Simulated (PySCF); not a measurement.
Isomers of C4H12AlAs, from PySCF 2.14.0, PBE0-D3(BJ)/def2-SVP geometry optimisation, gas phase. One conformer each, no zero-point energy, no frequencies.

Question: Which is lower in electronic energy at this level?
A. `[AsH3+:1][AlH2-:2][CH:3]1[CH2:4][CH2:5][CH2:6]1` with As1–Al2–C3–C4 -50°, Al2–C3–C4–C5 105°, C3–C4–C5–C6 16°, C4–C5–C6–C3 -16°, Al2–C3–C6–C5 -105°: A = 2632, B = 1075, C = 888.7 MHz, dipole 3.49 D
B. `[CH3:1][C@H:2]([AlH2:3])[As:4]([CH3:5])[CH3:6]` with C1–C2–Al3–H -17° and 161°, C1–C2–As4–C5 -159°: A = 2302, B = 1511, C = 1254 MHz, dipole 0.72 D

Answer: B. That is `C[As]([C@@H]([AlH2])C)C`, 22.4 kcal/mol below the other.

| SMILES | mapped SMILES | E (Eh) | relative (kcal/mol) | relative (kJ/mol) | dipole (D) |
| --- | --- | --- | --- | --- | --- |
| C[C@H]([AlH2])[As](C)C | [CH3:1][C@H:2]([AlH2:3])[As:4]([CH3:5])[CH3:6] | -2636.89684 | 0.0 | 0.0 | 0.72 |
| [AsH3+][AlH2-][CH]1CCC1 | [AsH3+:1][AlH2-:2][CH:3]1[CH2:4][CH2:5][CH2:6]1 | -2636.86106 | 22.4 | 93.9 | 3.49 |

As drawn, the higher has a four-membered ring, which the lower lacks.

Of two timed runs behind this (PBE0-D3(BJ)/def2-SVP geometry optimisation; inputs of 18 atoms), the shorter took 2.4 min of wall time and the longer 4.4 min, on one thread of Arm Neoverse N1 (where recorded). Some hosts were shared, so the times are rough.
